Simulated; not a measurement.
Values are calculated unless marked as measured or tabulated.
The californium ion Cf9+, 89 electrons, occupied as [Hg] 5f7 6p2 (the NIST ground configuration). Code: a radial shooting solver on a logarithmic mesh with Libxc functionals. Model: scalar-relativistic Kohn-Sham, LDA (Slater exchange, VWN5 correlation), spin-polarised, spherical densities, finite nucleus; open shells are filled with parallel spins first (spin-orbit coupling, left out, can overturn this in heavy ions); Fermi nuclear charge, rms radius 5.84 fm (estimated from 0.836 A^(1/3) + 0.57 fm).

Radial electron density D(r) = 4 pi r^2 rho(r):

r (bohr),D(r) (e/bohr),spin D(r)
0.0009127,27.64,-0.000198
0.001054,32.92,-0.000228
0.001217,39.03,-0.000257
0.001406,46.02,-0.000283
0.001624,53.94,-0.000300
0.001875,62.77,-0.000301
0.002165,72.46,-0.000272
0.002501,82.88,-0.000193
0.002888,93.81,-0.0000358
0.003336,104.9,0.000245
0.003852,115.7,0.000712
0.004449,125.7,0.00146
0.005097,133.8,0.00253
0.005886,140.2,0.00421
0.006798,143.9,0.00668
0.007851,144.5,0.0102
0.009067,142.2,0.0151
0.01047,137.5,0.0216
0.01209,131.8,0.0301
0.01397,127.2,0.0404
0.01613,126.0,0.0523
0.01863,130.3,0.0644
0.02151,141.0,0.0748
0.02484,157.2,0.0807
0.02869,175.3,0.0785
0.03314,190.1,0.0660
0.03827,196.4,0.0437
0.0442,191.3,0.0183
0.05104,177.4,0.00387
0.05895,162.4,0.0212
0.06808,155.7,0.0918
0.07862,162.6,0.229
0.0908,178.6,0.433
0.1049,190.6,0.696
0.1211,185.5,1.02
0.1399,162.3,1.43
0.1615,134.8,1.93
0.1865,121.5,2.41
0.2154,127.9,2.64
0.2488,140.0,2.32
0.2873,137.7,1.43
0.3318,114.5,0.401
0.3832,82.46,0.0189
0.4426,58.78,0.868
0.5071,49.78,2.73
0.5856,48.12,5.13
0.6763,45.38,7.19
0.781,38.14,8.45
0.902,28.77,8.88
1.042,20.30,8.49
1.203,13.69,7.28
1.389,8.589,5.40
1.605,4.733,3.33
1.853,2.153,1.64
2.14,0.7674,0.623
2.472,0.2045,0.175
2.854,0.03890,0.0347
3.297,0.005035,0.00466
3.807,0.0004193,0.000398

D(r) has 4 maxima, at r = 0.00754, 0.0386, 0.109, 0.263 bohr, and minima at 0.0156, 0.0681, 0.190 bohr, inside which lie 1.82, 10.74, 30.18 electrons.

Timing: the run behind this needed 0.33 s on one thread (processor not recorded).
